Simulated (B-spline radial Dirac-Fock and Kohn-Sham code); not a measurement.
**Compton profile of Ra¹¹⁺**

System: radium as Ra¹¹⁺ in the configuration [Xe] 4f14 5d9.

Input file task.json (cfg lists n, l and occupation; rrms is the nuclear radius in fm):

```json
{"items": [{
  "Z": 88,
  "q": 11,
  "cfg": [[1, 0, 2], [2, 0, 2], [2, 1, 6], [3, 0, 2], [3, 1, 6], [3, 2, 10], [4, 0, 2], [4, 1, 6], [4, 2, 10], [4, 3, 14], [5, 0, 2], [5, 1, 6], [5, 2, 9]],
  "A": 226,
  "rrms": 5.7211,
  "do": ["scatter"],
  "s": [0.0, 0.05, 0.1, 0.15, 0.2, 0.25, 0.3, 0.35, 0.4, 0.45, 0.5, 0.6, 0.7, 0.8, 0.9, 1.0, 1.1, 1.2, 1.4, 1.6, 1.8, 2.0, 2.5, 3.0, 3.5, 4.0, 5.0, 6.0],
  "pz": [0, 0.1, 0.14, 0.21, 0.3, 0.43, 0.62, 0.89, 1.3, 1.9, 2.7, 3.8, 5.5, 8.0, 11.0, 17.0, 24.0, 34.0, 49.0, 71.0, 100.0],
  "hv_scatter": [1000, 2000, 8047.8, 17479.3, 20000, 50000, 100000, 500000]
}]}
```

Run with: `python xray_run.py task.json out`

Calculated with a B-spline atomic structure program, using the impulse approximation on Dirac-Fock orbitals of the configuration average with a finite nucleus. pz is in atomic units of momentum; subshell profiles are per electron, for a selection of subshells; open shells are spread over both j values by their weights.

| pz | J total | J 4p1/2 | J 4d3/2 | J 5d5/2 |
| --- | --- | --- | --- | --- |
| 1.3 | 5.490 | 0.0778 | 0.0635 | 0.153 |
| 1.9 | 4.920 | 0.0765 | 0.0634 | 0.135 |
| 2.7 | 3.958 | 0.0723 | 0.0627 | 0.0875 |
| 3.8 | 2.954 | 0.0613 | 0.0593 | 0.0297 |
| 5.5 | 2.216 | 0.0373 | 0.0467 | 0.00660 |
| 8 | 1.449 | 0.0120 | 0.0223 | 0.00527 |
| 11 | 0.8642 | 0.00542 | 0.00616 | 0.00169 |
| 17 | 0.3955 | 0.00368 | 0.00236 | 0.000405 |
| 24 | 0.1919 | 0.000756 | 0.00163 | 0.000290 |
| 34 | 0.08285 | 0.000306 | 0.000468 | 7.95e-05 |
| 49 | 0.03098 | 0.000211 | 6.20e-05 | 9.47e-06 |
| 71 | 0.01095 | 6.28e-05 | 4.93e-06 | < 1e-6 |
| 100 | 0.004028 | 1.38e-05 | < 1e-6 | < 1e-6 |

Q: What is the peak value J(0), and which subshell contributes most to it?

A: J(0) = 5.919. The 5d5/2 subshell gives the largest part, 14 %.

Mean momentum ⟨p⟩ by subshell (a.u.): 1s1/2 102, 2s1/2 36.5, 2p1/2 47.5, 2p3/2 39.2, 3s1/2 18.2, 3p1/2 21.7, 3p3/2 19.2, 3d3/2 23.1, 3d5/2 22.3, 4s1/2 9.64, 4p1/2 10.9, 4p3/2 9.83, 4d3/2 11.0, 4d5/2 10.7, 4f5/2 11.5, 4f7/2 11.4, 5s1/2 4.66, 5p1/2 5.02, 5p3/2 4.59, 5d3/2 4.70, 5d5/2 4.57.
